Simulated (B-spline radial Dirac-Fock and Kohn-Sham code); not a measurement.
Binding energies of Mo³⁺

System: molybdenum as Mo³⁺, [Kr] 4d3, inside a Watson sphere of charge -3 and radius 2.7 Å (a model of the Madelung potential; inside it an electron's potential energy is raised by 16.0 eV); nuclear rms radius 4.4091 fm (A = 98).

Calculated with a radial atomic solver, using relaxed Dirac-Fock hole states (ΔSCF) with Breit and QED corrections and a finite nucleus. Correlation energy is missing from these numbers. Energies are counted from the vacuum level.

All terms are in eV, carry their sign (relaxation lowers the binding energy) and add up to the binding energy; ⟨r⟩ is the mean radius of the orbital in the initial state.

```tsv
subshell	−ε (Koopmans)	relaxation	Gaunt	retardation	self-energy	vacuum polarisation	binding energy	⟨r⟩ (bohr)
K (1s)	20138.7	-56.61	-39.20	2.91	-20.45	2.37	20027.7	0.035
L1 (2s)	2934.4	-28.34	-3.20	0.15	-2.36	0.25	2900.9	0.153
L2 (2p1/2)	2691.4	-31.25	-5.88	0.64	0.22	-0.01	2655.1	0.131
L3 (2p3/2)	2584.2	-30.50	-4.19	0.73	0.00	-0.02	2550.2	0.135
M1 (3s)	546.5	-9.58	-0.38	0.01	-0.43	0.05	536.1	0.426
M2 (3p1/2)	452.5	-9.81	-0.77	0.08	0.04	0.00	442.1	0.421
M3 (3p3/2)	434.2	-9.52	-0.49	0.10	0.01	0.00	424.3	0.431
M4 (3d3/2)	269.1	-10.49	-0.14	0.00	0.04	0.00	258.5	0.412
M5 (3d5/2)	265.6	-10.36	-0.01	0.00	0.03	0.00	255.3	0.415
N1 (4s)	95.84	-1.87	-0.05	0.00	-0.07	0.01	93.87	1.104
N2 (4p1/2)	65.78	-1.63	-0.09	0.01	0.01	0.00	64.07	1.199
N3 (4p3/2)	63.05	-1.54	-0.05	0.01	0.00	0.00	61.47	1.225
N4,5 (4d)	22.97	-0.76	0.01	0.00	0.00	0.00	22.22	1.612
```

For the deepest level, K (1s), the Breit terms make up -0.181 % of the binding energy, QED -0.090 % and orbital relaxation -0.283 %.

Spin-orbit splittings: 2p 104.9 eV, 3p 17.77 eV, 3d 3.19 eV, 4p 2.60 eV.
